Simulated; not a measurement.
CHO (SMILES [CH-]=O), charge -1, singlet, at a fixed geometry like that of formaldehyde with one H removed, not relaxed for the anion (a gas-phase anion, which may not be bound at this level).

Input for the program:
Input:
```yaml
crystal:
  periodic: [false, false, false]
  atoms:
    - {symbol: O, position_ang: [0.00000000, 0.31146300, 1.00926000]}
    - {symbol: C, position_ang: [0.00000000, 0.31146300, -0.21085500]}
    - {symbol: H, position_ang: [0.00000000, -0.62292700, -0.79840500]}
basis:
  gaussian:
    orbitals: cc-pVTZ
hamiltonian:
  xc: pbe0
total_charge: -1
```

Q: What total energy does PBE0/cc-pVTZ run with an electronic-structure code give?

A: -113.7419 Eh

Q: Give the number of basis functions at the level PBE0/cc-pVTZ.

A: 74

A gas-phase anion may not be bound at this level; its values then depend on the basis.
